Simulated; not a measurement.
Reactions of CH₄ClFO₂Sn, SMILES `C[O][Sn]([OH])([F])[Cl]`.

Isolated molecules relaxed with PBE0-D4/def2-TZVP; ΔE leaves out vibrations. CCSD(T)/CBS adds triple-zeta CCSD(T) − MP2 to the extrapolated MP2 energy (def2 sets, frozen cores). Functionals use def2-TZVPP. B3LYP here is the variant with VWN-RPA as its local correlation; programs differ in this. Elements past krypton have def2 core potentials. For Br, Ga, Ge, Sb, Sn outer-core shells are correlated without core-valence functions, which leaves a few kJ/mol of doubt a bond. Scalar relativity is left out up to krypton. Each species was taken in one conformer, which may not be the lowest.

```tsv
reaction	CCSD(T)/CBS(def2) (kcal/mol)
`C[O][Sn]([OH])([F])[Cl]` + `[CH3][AlH][GeH3]` → `C[O][SnH]([OH])[Cl]` + `F[CH2][AlH][GeH3]`	40.6
`C[O][Sn]([OH])([F])[Cl]` + `CNCF` → `C[O][SnH]([F])[Cl]` + `CNC(O)F`	14.9
`C[O][Sn]([OH])([F])[Cl]` + `CN[SiH](F)Br` → `[OH][Sn]([F])([Cl])[Br]` + `CN[SiH](F)OC`	-20.5
`C[O][Sn]([OH])([F])[Cl]` + `C[N](C)[Ga]([NH2])[NH2]` → `C[O][Sn]([F])([Cl])[N](C)C` + `[NH2][Ga]([NH2])[OH]`	-2.9
`C[O][Sn]([OH])([F])[Cl]` + `O[SiH](Cl)[GeH3]` → `CO[SiH](Cl)[GeH3]` + `[OH][Sn]([OH])([F])[Cl]`	?
`C[O][Sn]([OH])([F])[Cl]` + `CN[Si](N)(F)F` → `CN[Si](F)(F)NC` + `[OH][Sn]([OH])([F])[Cl]`	-4.0
`C[O][Sn]([OH])([F])[Cl]` + `C=C(O)[SiH3]` → `[OH][Sn]([OH])([F])[Cl]` + `C=C([SiH3])OC`	-6.1
`C[O][Sn]([OH])([F])[Cl]` + `FC(F)(F)C1=CC(C(F)(F)F)=[O+][Al-]([F])([Cl])[O]1` → `C[O][Sn]([OH])([Cl])[Cl]` + `FC(F)(F)C1=CC(C(F)(F)F)=[O+][Al-]([F])([F])[O]1`	?
`C[O][Sn]([OH])([F])[Cl]` + `[CH3][SbH][NH2]` → `[CH3][Sn]([OH])([F])[Cl]` + `C[O][SbH][NH2]`	?
```

**Question.** Fill in the missing values. (Estimate.)

**Answer.** The program gave: `C[O][Sn]([OH])([F])[Cl]` + `O[SiH](Cl)[GeH3]` → `CO[SiH](Cl)[GeH3]` + `[OH][Sn]([OH])([F])[Cl]`: +0.8 kcal/mol; `C[O][Sn]([OH])([F])[Cl]` + `FC(F)(F)C1=CC(C(F)(F)F)=[O+][Al-]([F])([Cl])[O]1` → `C[O][Sn]([OH])([Cl])[Cl]` + `FC(F)(F)C1=CC(C(F)(F)F)=[O+][Al-]([F])([F])[O]1`: -14.7 kcal/mol; `C[O][Sn]([OH])([F])[Cl]` + `[CH3][SbH][NH2]` → `[CH3][Sn]([OH])([F])[Cl]` + `C[O][SbH][NH2]`: -7.9 kcal/mol.

Largest T1 diagnostic: 0.015, for `FC(F)(F)C1=CC(C(F)(F)F)=[O+][Al-]([F])([F])[O]1`.

Wall-clock times of runs on species here (6 to 17 atoms): PBE0-D4/def2-TZVPP single point (26 runs), 1.7 to 24 s each on 2 to 11 threads, plus one NVIDIA H100 GPU for 8 of the runs; PBE0-D4/def2-TZVP relaxation (26 runs), 12 s to 3.7 min each on 2 to 11 threads, plus one NVIDIA H100 GPU for 10 of the runs; CCSD(T)/def2-TZVPP single point (26 runs), 6.5 s to 7.1 min each on 2 to 11 threads, plus one NVIDIA H100 GPU for 10 of the runs; PBE0-D4/def2-TZVP vibrational analysis (11 runs), 79 s to 4.1 min each on 2 to 4 threads, plus one NVIDIA H100 GPU for 2 of the runs. They ran on various AMD EPYC and Arm Neoverse processors (where recorded). Some hosts and some GPUs were shared, and the program was a development build.
